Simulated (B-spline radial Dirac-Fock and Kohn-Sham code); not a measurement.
**Form factor and incoherent scattering function of Ds⁸⁺**

System: Ds⁸⁺ in the configuration [Rn] 5f14 6d2 (predicted ground configuration).

Level of theory: configuration-average Dirac-Fock orbitals; a radial B-spline solver. f₀ is the Fourier transform of the spherical electron density, S the Waller-Hartree incoherent function, and s = sin θ/λ.

| s (Å⁻¹) | f₀ | S |
| --- | --- | --- |
| 0 | 102.000 | 0.000 |
| 0.09 | 99.992 | 1.858 |
| 0.11 | 99.039 | 2.691 |
| 0.13 | 97.929 | 3.625 |
| 0.15 | 96.677 | 4.634 |
| 0.18 | 94.570 | 6.237 |
| 0.21 | 92.242 | 7.887 |
| 0.24 | 89.753 | 9.535 |
| 0.28 | 86.278 | 11.680 |
| 0.33 | 81.849 | 14.249 |
| 0.39 | 76.636 | 17.184 |
| 0.46 | 70.940 | 20.454 |
| 0.54 | 65.111 | 24.003 |
| 0.64 | 58.879 | 28.117 |
| 0.75 | 53.210 | 32.256 |
| 0.88 | 47.778 | 36.751 |
| 1.03 | 42.775 | 41.489 |
| 1.21 | 38.020 | 46.588 |
| 1.42 | 33.575 | 51.879 |
| 1.67 | 29.171 | 57.240 |
| 1.96 | 24.800 | 62.095 |
| 2.3 | 20.591 | 66.456 |
| 2.7 | 16.998 | 70.702 |

f₀ starts at the number of electrons, 102, and has fallen to half at s ≈ 0.80 Å⁻¹. The sum of ⟨r²⟩ over the electrons is 34.57 bohr².

Values without a named source are computed, but for edge energies of neutral atoms, which are taken from tables.
